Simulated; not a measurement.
Kinetic energies: the exact non-interacting value of the Kohn-Sham orbitals and orbital-free approximations, in hartree. Species: Tb47+ [Ar]; Am [Rn] 5f7 7s2; Mg+ [Ne] 3s1. All-electron calculation, non-relativistic Kohn-Sham, r2SCAN, spin-polarised, spherical densities, point nucleus; meta-GGA in the generalised Kohn-Sham scheme. Program: a radial shooting solver on a logarithmic mesh with Libxc functionals. Every spin shell is full or empty, so the densities are truly spherical. Functionals are evaluated on that one density, not self-consistently.

functional,Tb47+,Am,Mg+
exact,9215.15,27695.5,199.440
Thomas-Fermi,8596.3,26492,183.73
von Weizsacker,4383.9,9256.2,132.51
TF + vW,12980,35748,316.24
TF + vW/9,9083.4,27520,198.45
LC94,9151.2,27709,199.69
APBEK,9157.4,27714,199.95
revAPBEK,9178.3,27749,200.81
Perdew 92,9084.3,27522,198.48
Thakkar,9106.3,27473,199.47
Pearson,9043.0,27483,195.54
LKT,11233,31834,267.92
PG1,10806,30917,255.47
DePristo-Kress,9144.7,27645,199.40
Ernzerhof,9124.3,27573,200.06

Run times: 3 timed runs behind this took 0.1 to 0.84 s of wall time each, on one thread (processor not recorded).
